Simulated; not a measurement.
`CC1=C([SiH3])[Se]1`, charge 0, multiplicity 1.

(1) Give a relaxed structure at PBE0-D4/def2-TZVP. (An estimate is asked.)

Answers

(1) The program gave:
Z-matrix (Å, degrees):
```
C
C 1 1.461
H 1 1.093 2 109.9
H 1 1.093 2 109.9 3 -118.0
H 1 1.092 2 110.8 3 121.0
C 2 1.279 1 150.3 3 -121.0
Se 2 1.960 1 135.0 3 59.0
Si 6 1.830 2 159.2 1 0.1
H 8 1.483 6 108.7 2 120.2
H 8 1.486 6 109.2 2 -0.1
H 8 1.483 6 108.8 2 -120.4
```
Point group Cs.
This is one stationary point; other conformers may exist.

Wall-clock time of a run on this molecule (11 atoms): PBE0-D4/def2-TZVP relaxation, 62 s. It ran on 4 threads of Intel Xeon Platinum 8488C. The host was shared, and the program was a development build.
